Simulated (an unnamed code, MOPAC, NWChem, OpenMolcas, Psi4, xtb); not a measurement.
C3H3BN2 (SMILES CB(C#N)C#N): the zero-point energy at each level's own minimum, rung by rung

C3H3BN2, singlet, SMILES `CB(C#N)C#N`. Each level relaxes the structure for itself.

Each level gives the zero-point energy at each level's own minimum (kJ/mol). The values are calculated.

```tsv
level	kind	program	value (kJ/mol)
AM1	semi-empirical	MOPAC	160.8
MNDO	semi-empirical	MOPAC	164.1
PM6-D3H4	semi-empirical	MOPAC	144.5
GFN1-xTB	semi-empirical	xtb	148.2
HF/3-21G	Hartree–Fock	OpenMolcas	163.0
HF/6-31G* (spherical functions)	Hartree–Fock	NWChem	161.1
HF/6-31G* (Cartesian functions)	Hartree–Fock	OpenMolcas	161.2
B3LYP-D3(BJ)/6-31G* (spherical functions)	global hybrid	NWChem	150.6
PBE0-D4/def2-TZVP	global hybrid	unnamed code	150.0
TPSSh-D3(BJ)/def2-SVP (density fitting)	hybrid meta-GGA	Psi4	149.2
```

Harmonic and unscaled. The values span 144.5 to 164.1 kJ/mol.
